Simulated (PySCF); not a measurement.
Atom-mapped SMILES (the numbers label the heavy atoms): `[NH2:1][B:2]1[S:3][CH:4]=[CH:5][S:6]1`. Hydrogens are named by the atom that carries them.

Geometry: PBE0-D3(BJ)/def2-SVP; GIAO shifts from PySCF, gas phase, non-relativistic, averaged over equivalent atoms.

At KT2/pcSseg-2 (286 basis functions, 41 s wall time on 1 thread of an Arm Neoverse V2, shared host):
```
      atoms  δ (ppm)
         N1     68.7
         B2     41.2
      S3/S6    103.7
      C4/C5    122.7
H(C4)/H(C5)     6.29
      H(N1)     3.27
```

δ = σ(ref) − σ, references computed at the same level: NH3 for $^{15}$N (260.12 ppm); BF3·OEt2 for $^{11}$B (98.29 ppm); $^{33}$S (525.25 ppm) against CS2; $^{13}$C (182.28 ppm), $^{1}$H (31.18 ppm) vs TMS.

Problem. What do these become at BHandHLYP/pcSseg-2?

Solution. 
```csv
atoms,δ at BHandHLYP/pcSseg-2,change
N1,64.2,-4.5
B2,50.4,+9.2
S3/S6,72.4,-31.3
C4/C5,135.6,+12.9
H(C4)/H(C5),6.39,+0.10
H(N1),3.29,+0.02
```

Scale: $^{15}$N (σ = 259.78 ppm) vs NH3; BF3·OEt2 for $^{11}$B (σ = 103.56 ppm); $^{33}$S (σ = 500.42 ppm) vs CS2; TMS for $^{13}$C (σ = 184.26 ppm) and $^{1}$H (σ = 31.45 ppm) (reference shieldings calculated alike).

The largest change is at S3/S6 (sulfur bonded to C, B, in a 5-membered ring). Cost: 286 basis functions, 33 s wall time on 1 thread of an Arm Neoverse V2, shared host.

Experimental scales use liquid or dissolved standards, which lie at an offset from isolated NH3 (liquid NH3: subtract about 20 ppm).
